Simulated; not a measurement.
Sn30+, configuration [Ar] 3d2. Method: scalar-relativistic Kohn-Sham, PBE, spin-polarised, spherical densities, finite nucleus; open shells are filled with parallel spins first (spin-orbit coupling, left out, can overturn this in heavy ions); Fermi nuclear charge, rms radius 4.6519 fm; computed with a radial shooting solver on a logarithmic mesh with Libxc functionals.

Unscreened Slater integrals over Kohn-Sham orbitals (hartree). They are taken over the spin-up orbitals. Empty in this configuration: 4s.

\begin{tabular}{lr}
integral & value \\ \hline
F0(3d,3d) & 3.3045 \\
F2(3d,3d) & 1.7004 \\
F4(3d,3d) & 1.0980 \\
F0(3d,3p) & 3.0715 \\
F2(3d,3p) & 1.4823 \\
G1(3d,3p) & 1.5975 \\
G3(3d,3p) & 1.0644 \\
F0(3d,3s) & 3.0261 \\
G2(3d,3s) & 1.2031 \\
F0(3d,2p) & 4.2052 \\
F2(3d,2p) & 1.2394 \\
G1(3d,2p) & 1.1403 \\
G3(3d,2p) & 0.65678 \\
F0(3d,4s) & 1.8399 \\
G2(3d,4s) & 0.17415 \\
F0(3p,3p) & 2.9341 \\
F2(3p,3p) & 1.4782 \\
F0(3p,3s) & 2.8930 \\
G1(3p,3s) & 1.8827 \\
F0(3p,2p) & 3.8949 \\
F2(3p,2p) & 0.96357 \\
G0(3p,2p) & 0.38266 \\
G2(3p,2p) & 0.41925 \\
F0(3p,4s) & 1.8042 \\
G1(3p,4s) & 0.18692 \\
F0(3s,3s) & 2.8604 \\
F0(3s,2p) & 3.7555 \\
G1(3s,2p) & 0.37606 \\
F0(3s,4s) & 1.7948 \\
G0(3s,4s) & 0.14173 \\
F0(2p,2p) & 8.3800 \\
F2(2p,2p) & 3.9777 \\
F0(2p,4s) & 2.0653 \\
G1(2p,4s) & 0.11086 \\
F0(4s,4s) & 1.4662 \\
\end{tabular}

Derived for the open shells (J is the average intra-shell exchange parameter used in DFT+U). 3d: Racah B = F2/49 - 5 F4/441 = 0.02225 hartree, C = 35 F4/441 = 0.08714 hartree, C/B = 3.92, F4/F2 = 0.646, J = (F2 + F4)/14 = 0.1999 hartree.

The run behind this took 0.16 s of wall time on one thread (processor not recorded).
